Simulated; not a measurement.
# Nudged elastic band run: GaH$_{5}$O

input.yaml

```yaml
crystal:
  periodic: [false, false, false]
  atoms:
    - { symbol: Ga, position_ang: [-0.090325, -0.393513, 0.071609] }
    - { symbol: O, position_ang: [-0.06712, -0.663732, 1.84348] }
    - { symbol: H, position_ang: [-0.93876, -0.749561, 2.241797] }
    - { symbol: H, position_ang: [1.331022, -0.274271, -0.558869] }
    - { symbol: H, position_ang: [-1.486871, -0.319282, -0.639272] }
    - { symbol: H, position_ang: [0.219601, 2.854357, 0.810162] }
    - { symbol: H, position_ang: [0.271552, 2.408601, 1.405992] }
basis:
  gaussian: { orbitals: def2-mTZVP }
hamiltonian:
  xc: pbe0
neb:
  order_check: false
  images: 9
  f_tol: 0.05
  max_iterations: 60
  final_atoms:
    - { symbol: Ga, position_ang: [0.02717017, 0.47767093, -0.21838816] }
    - { symbol: O, position_ang: [0.01236714, 0.12372969, 1.95835094] }
    - { symbol: H, position_ang: [-0.8383485, -0.27511912, 2.1812913] }
    - { symbol: H, position_ang: [1.34551848, -0.28733666, -0.60657199] }
    - { symbol: H, position_ang: [-1.3764279, -0.21873497, -0.45295468] }
    - { symbol: H, position_ang: [0.05227735, 2.05539096, -0.07792802] }
    - { symbol: H, position_ang: [0.01654227, 0.98699817, 2.39109961] }
  initial_path:
    images:
      - { positions_ang: [[-0.090325, -0.393513, 0.071609], [-0.06712, -0.663732, 1.84348], [-0.93876, -0.749561, 2.241797], [1.331022, -0.274271, -0.558869], [-1.486871, -0.319282, -0.639272], [0.219601, 2.854357, 0.810162], [0.271552, 2.408601, 1.405992]] }
      - { positions_ang: [[-0.07144807, -0.31333221, 0.05660007], [-0.05324576, -0.53324038, 1.90208043], [-0.93203497, -0.66029575, 2.28749394], [1.3376725, -0.21428469, -0.60452658], [-1.46046248, -0.25486265, -0.66934843], [0.19017118, 2.63856995, 0.7684828], [0.22844659, 2.20004473, 1.43411677]] }
      - { positions_ang: [[-0.05257113, -0.23315141, 0.04159113], [-0.03937153, -0.40274877, 1.96068087], [-0.92530993, -0.5710305, 2.33319088], [1.344323, -0.15429837, -0.65018416], [-1.43405395, -0.19044329, -0.69942486], [0.16074137, 2.42278289, 0.72680359], [0.18534118, 1.99148846, 1.46224154]] }
      - { positions_ang: [[-0.0336942, -0.15297062, 0.0265822], [-0.02549729, -0.27225715, 2.0192813], [-0.9185849, -0.48176525, 2.37888783], [1.3509735, -0.09431206, -0.69584175], [-1.40764543, -0.12602394, -0.72950129], [0.13131155, 2.20699584, 0.68512439], [0.14223577, 1.78293219, 1.49036631]] }
      - { positions_ang: [[-0.01481727, -0.07278983, 0.01157327], [-0.01162306, -0.14176554, 2.07788174], [-0.91185986, -0.39250001, 2.42458477], [1.357624, -0.03432575, -0.74149933], [-1.3812369, -0.06160458, -0.75957772], [0.10188173, 1.99120878, 0.64344518], [0.09913035, 1.57437592, 1.51849109]] }
      - { positions_ang: [[0.00405967, 0.00739097, -0.00343567], [0.00225118, -0.01127392, 2.13648217], [-0.90513483, -0.30323476, 2.47028171], [1.3642745, 0.02566057, -0.78715691], [-1.35482838, 0.00281477, -0.78965414], [0.07245191, 1.77542173, 0.60176598], [0.05602494, 1.36581965, 1.54661586]] }
      - { positions_ang: [[0.00868177, 0.10144696, -0.04642616], [0.00427437, 0.0157268, 2.10085593], [-0.89177756, -0.29761163, 2.41248363], [1.3605233, -0.03693888, -0.75103992], [-1.35914828, -0.04149518, -0.72231425], [0.068417, 1.83141557, 0.46582718], [0.04812841, 1.29005536, 1.71551261]] }
      - { positions_ang: [[0.01330387, 0.19550295, -0.08941666], [0.00629756, 0.04272752, 2.06522968], [-0.8784203, -0.2919885, 2.35468555], [1.35677209, -0.09953832, -0.71492294], [-1.36346819, -0.08580513, -0.65497436], [0.06438209, 1.88740942, 0.32988838], [0.04023187, 1.21429106, 1.88440936]] }
      - { positions_ang: [[0.01792597, 0.28955894, -0.13240716], [0.00832075, 0.06972824, 2.02960343], [-0.86506303, -0.28636537, 2.29688746], [1.35302089, -0.16213777, -0.67880596], [-1.36778809, -0.13011507, -0.58763447], [0.06034718, 1.94340327, 0.19394958], [0.03233534, 1.13852676, 2.05330611]] }
      - { positions_ang: [[0.02254807, 0.38361494, -0.17539766], [0.01034395, 0.09672896, 1.99397719], [-0.85170577, -0.28074225, 2.23908938], [1.34926969, -0.22473721, -0.64268897], [-1.372108, -0.17442502, -0.52029457], [0.05631226, 1.99939711, 0.05801078], [0.0244388, 1.06276247, 2.22220286]] }
      - { positions_ang: [[0.02717017, 0.47767093, -0.21838816], [0.01236714, 0.12372969, 1.95835094], [-0.8383485, -0.27511912, 2.1812913], [1.34551848, -0.28733666, -0.60657199], [-1.3764279, -0.21873497, -0.45295468], [0.05227735, 2.05539096, -0.07792802], [0.01654227, 0.98699817, 2.39109961]] }
```

Command:

```bash
$ dft run input.yaml --threads 2 --pin off --max-ram 3072MiB --backend cpu --events-out ev --progress --plain --runs-dir out
```

Output, in part (warnings, iteration lines, the closing report on the highest movable image, with atoms numbered from 0):

```
NEB end point (image 0): max|allowed force component| = 1.050e-2 eV/Å (the criterion of neb.relax_end_points is 1.000e-2)
NEB end point (image 10): max|allowed force component| = 1.926e-2 eV/Å (the criterion of neb.relax_end_points is 1.000e-2)
NEB iter   1: max|band force component| = 3.522e0 eV/Å  barrier→ = 1.5664 eV  barrier← = 1.7068 eV  Δτ_max = 0.2000 Å  (269 SCF iters)
NEB iter   2: max|band force component| = 2.352e0 eV/Å  barrier→ = 0.9902 eV  barrier← = 1.1306 eV  Δτ_max = 0.2000 Å  (253 SCF iters)
NEB iter   3: max|band force component| = 8.410e-1 eV/Å  barrier→ = 0.9271 eV  barrier← = 1.0675 eV  Δτ_max = 0.1068 Å  (256 SCF iters)
NEB iter   4: max|band force component| = 5.837e-1 eV/Å  barrier→ = 1.0002 eV  barrier← = 1.1406 eV  Δτ_max = 0.0870 Å  (260 SCF iters)
NEB iter   5: max|band force component| = 2.725e-1 eV/Å  barrier→ = 0.9687 eV  barrier← = 1.1091 eV  CI = image 6  Δτ_max = 0.0737 Å  (255 SCF iters)
NEB iter   6: max|band force component| = 1.719e-1 eV/Å  barrier→ = 0.9560 eV  barrier← = 1.0963 eV  CI = image 6  Δτ_max = 0.0379 Å  (252 SCF iters)
NEB iter   7: max|band force component| = 7.782e-2 eV/Å  barrier→ = 0.9526 eV  barrier← = 1.0929 eV  CI = image 6  Δτ_max = 0.0499 Å  (237 SCF iters)
NEB iter   8: max|band force component| = 2.864e-2 eV/Å  barrier→ = 0.9518 eV  barrier← = 1.0922 eV  CI = image 6  Δτ_max = 0.0000 Å  (448 SCF iters)
Total energy: -54496.52059281 eV, -2002.7101927174 hartree
Atom 0 at     0.007690     0.165213    -0.025195 Å, force    -0.011821    -0.014830    -0.019249 eV/Å
Atom 1 at     0.028044     0.006823     1.937970 Å, force     0.027170    -0.009587     0.024317 eV/Å
Atom 2 at    -0.819488    -0.239703     2.327249 Å, force    -0.013812     0.013489    -0.017073 eV/Å
Atom 3 at     1.416098    -0.118853    -0.624062 Å, force     0.000343     0.003039     0.005282 eV/Å
Atom 4 at    -1.420437    -0.061005    -0.617396 Å, force     0.002480     0.002221     0.001603 eV/Å
Atom 5 at     0.036351     1.862364     0.698926 Å, force    -0.009697     0.006327     0.010776 eV/Å
Atom 6 at    -0.009159     1.247759     1.477408 Å, force     0.005338    -0.000659    -0.005655 eV/Å
Dipole moment:    -0.265977    -0.050747     0.025006 e Å
```

It converged. A vibrational analysis at the climbing image gives one clearly imaginary mode, 1330i cm⁻¹: a first-order saddle point. The orbitals stay closed-shell, which can raise the energy where a bond breaks towards radicals; this wasn't checked here.

Final band (atoms are numbered from 1 in the order of the input):

```csv
image,path coordinate (Å),energy (kJ/mol),H6–H7 (Å),Ga1–H6 (Å),O2–H7 (Å)
0,0.00,0.0,0.75,3.35,3.12
1,0.39,-0.2,0.75,3.10,3.20
2,0.77,0.3,0.75,2.84,2.85
3,1.15,3.5,0.75,2.60,2.51
4,1.54,14.7,0.75,2.35,2.14
5,1.92,48.5,0.79,2.07,1.74
6,2.31,91.8,0.99,1.85,1.32
7,2.66,40.7,1.37,1.70,1.04
8,3.02,3.4,1.79,1.61,0.98
9,3.37,-10.0,2.25,1.59,0.97
10,3.73,-13.5,2.69,1.58,0.97
```

The run took 110 s on 2 threads of Arm Neoverse V1, with other jobs on the host, peak memory 0.14 GiB.
